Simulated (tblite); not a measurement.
Species: C6H6N2S.
Structure used (GFN2-xTB), in Å, numbered top down from 1:
```
atom  x, y, z in Å
C1    -2.422    1.911    0.402
C2    -2.170    0.813   -0.003
C3    -1.773   -0.526   -0.411
N4    -0.604   -1.002    0.303
C5     0.624   -0.479    0.020
C6     1.786   -0.578    0.751
C7     2.846    0.019    0.051
N8     2.567    0.542   -1.112
S9     0.977    0.357   -1.460
H10   -2.671    2.877    0.725
H11   -2.595   -1.226   -0.228
H12   -1.540   -0.527   -1.482
H13   -0.757   -1.203    1.282
H14    1.868   -1.046    1.714
H15    3.862    0.075    0.404
```

Computed values, GFN2-xTB/tblite, gas phase, harmonic and unscaled. Against measured fundamentals such values can be off by several per cent, at times by over 20. One conformer, not necessarily the lowest.

Harmonic wavenumbers (cm⁻¹): 34.9, 53.9, 168.9, 184.9, 263.2, 294.2, 382.0, 463.1, 515.7, 536.2, 565.1, 596.3, 645.2, 676.5, 705.4, 761.7, 772.2, 830.4, 851.2, 955.2, 968.3, 1064.7, 1082.6, 1154.2, 1192.7, 1246.2, 1286.7, 1312.1, 1367.7, 1423.1, 1477.1, 1564.6, 2286.5, 2936.3, 2946.4, 3110.6, 3140.0, 3396.3, 3410.2.

A = 2969, B = 954.7, C = 874.3 MHz; mass 138.025 u (most abundant isotopes); point group C1, symmetry number 1.

Question: Zero-point energy?

Answer: ½Σν̃ = 23311 cm⁻¹ = 66.65 kcal/mol.

Question: Entropy at 273.15 K, 1 bar (ideal gas, RRHO, classical rotation)?

Answer: Translation 40.27, rotation 28.99, vibration 22.19: S = 91.4 cal/(mol K).

Question: And Cp and H(273.15 K) − H(0)?

Answer: Cp = 32.08 cal/(mol K), of which vibrations give 24.13 (their classical limit is 39 R = 77.5); H(273.15 K) − H(0) = 5.33 kcal/mol without the zero-point energy, 3.16 from vibrations.

Question: What must be added to the electronic energy to get the Gibbs energy at 273.15 K and 1 bar?

Answer: ZPE + [H(273.15 K) − H(0)] − T·S = 66.65 + 5.33 − 24.98 = 47.00 kcal/mol.

Question: Which modes carry the vibrational entropy at 273.15 K?

Answer: 34.9 cm⁻¹: 5.36; 53.9 cm⁻¹: 4.50; 168.9 cm⁻¹: 2.28; 184.9 cm⁻¹: 2.12; 263.2 cm⁻¹: 1.49; 294.2 cm⁻¹: 1.30 cal/(mol K); the other 33 give 5.14 together.

Hindered rotation and anharmonicity are outside this model. Other conformers, if any are populated, would add a mixing term that is left out. The structure is chiral; the term R ln 2 for an equal mix with its mirror image is left out.

Time: 0.42 s. Hardware: an Arm Neoverse V2 with one thread, shared host with 96 logical CPUs at a one-minute load of 54. The figure is for the frequency step alone.
